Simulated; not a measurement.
At V, 81 electrons, occupied as [Hg] 6p1.

Calculated with a radial shooting solver on a logarithmic mesh with Libxc functionals: Dirac Kohn-Sham, PBE, spin-unpolarised, spherical densities, finite nucleus; open shells fill j = l - 1/2 first; Fermi nuclear charge, rms radius 5.5391 fm.

Energy parts (eV):
| part | energy |
|---|---|
| total | -623580.36 |
| kinetic | 735181.68 |
| electron-nucleus | -1582362.69 |
| Hartree | 234874.34 |
| exchange-correlation | -11273.69 |

Orbitals (lengths in bohr, moments of r in powers of bohr; <r^-3> diverges for s and p1/2; r(max) is where P^2 peaks):
orbital  occ.  eigenvalue (eV)  <r^-3>       <r^4>      <r^2>    r(max)  small-component weight
1s1/2       2        -95713.63       -   2.957e-07  0.0003254  0.009301                1.06e-01
2s1/2       2        -17371.28       -  0.00004170   0.004856   0.05456                2.46e-02
2p1/2       2        -16716.00       -  0.00002434   0.003395   0.03964                2.48e-02
2p3/2       4        -14116.27   26570  0.00004101   0.004571   0.04771                2.15e-02
3s1/2       2        -4269.497       -    0.001496    0.03142    0.1536                8.34e-03
3p1/2       2        -3970.598       -    0.001286    0.02844    0.1428                8.30e-03
3p3/2       4        -3384.552    6370    0.001886    0.03470    0.1590                7.36e-03
3d3/2       4        -2894.660    1123    0.001222    0.02633    0.1231                7.25e-03
3d5/2       6        -2771.407   901.5    0.001368    0.02801    0.1275                7.00e-03
4s1/2       2        -1037.418       -     0.03196     0.1490    0.3440                2.92e-03
4p1/2       2        -905.8640       -     0.03330     0.1503    0.3409                2.82e-03
4p3/2       4        -759.5049    1601     0.04772     0.1802    0.3733                2.46e-03
4d3/2       4        -545.4685   259.0     0.05333     0.1846    0.3632                2.26e-03
4d5/2       6        -518.1684   202.8     0.05921     0.1947    0.3728                2.17e-03
4f5/2       6        -239.2835   46.55     0.07872     0.2043    0.3254                1.81e-03
4f7/2       8        -232.7862   43.95     0.08315     0.2100    0.3298                1.78e-03
5s1/2       2        -227.2952       -      0.6916     0.6972    0.7372                8.36e-04
5p1/2       2        -180.2215       -      0.8920     0.7828    0.7674                7.47e-04
5p3/2       4        -150.3568   323.3       1.317     0.9498    0.8418                6.31e-04
5d3/2       4         -83.0658   38.64       2.903      1.358    0.9484                4.48e-04
5d5/2       6         -79.0777   29.72       3.287      1.444    0.9758                4.24e-04
6s1/2       2         -57.3912       -       19.14      3.671     1.663                1.81e-04
6p1/2       1         -45.1429       -       31.14      4.652     1.848                1.43e-04
6p3/2       0         -40.5092   50.60       44.26      5.570     2.033                1.21e-04

The highest occupied level is 6p1/2 at -45.143 eV. For comparison, the ionisation energy in NIST's Atomic Spectra Database is 50.390 eV (semi-empirical). In exact Kohn-Sham theory the highest level is minus the ionisation energy, but local and semilocal functionals leave it too shallow, through self-interaction and a potential that decays too fast; potentials with the right tail come closer. The density falls to 0.001 e/bohr^3 at r = 3.41 bohr.

Beside tabulated values, note that spin-unpolarised runs miss the spin-polarisation part of the exchange energy of open shells.

The calculation behind this took 0.16 s on one thread (processor not recorded).
